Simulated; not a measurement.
Values are calculated unless marked as measured or tabulated.
All-electron atom: Ni+ in [Ar] 3d9.

Level of theory: scalar-relativistic Kohn-Sham, PBE, spin-polarised, spherical densities, point nucleus; open shells are filled with parallel spins first (a radial shooting solver on a logarithmic mesh with Libxc functionals).

Energy parts (Ry):
part                       energy
total                 -3040.62692
kinetic                3082.82987
electron-nucleus      -7290.91991
Hartree                1294.09654
exchange-correlation   -126.63341

Orbitals (lengths in bohr, moments of r in powers of bohr; r(90%) holds 90 % of the orbital's charge):
orbital  occ.  eigenvalue (Ry)  r(90%)
1s down     1        -603.8320  0.0966
1s up       1        -603.8318  0.0966
2s up       1        -72.36562   0.379
2s down     1        -72.32766   0.379
2p up       3        -62.28653   0.352
2p down     3        -62.25800   0.352
3s up       1         -8.44002    1.12
3s down     1         -8.36144    1.12
3p up       3         -5.53571    1.21
3p down     3         -5.45870    1.22
3d up       5         -0.98490    1.91
3d down     4         -0.91713    1.96

The highest occupied level is 3d down at -12.478 eV. For comparison, the ionisation energy in NIST's Atomic Spectra Database is 18.169 eV (measured). In exact Kohn-Sham theory the highest level is minus the ionisation energy, but local and semilocal functionals leave it too shallow, through self-interaction and a potential that decays too fast; potentials with the right tail come closer.

Time and hardware: the calculation behind this needed 0.24 s (wall time) on one thread (processor not recorded).
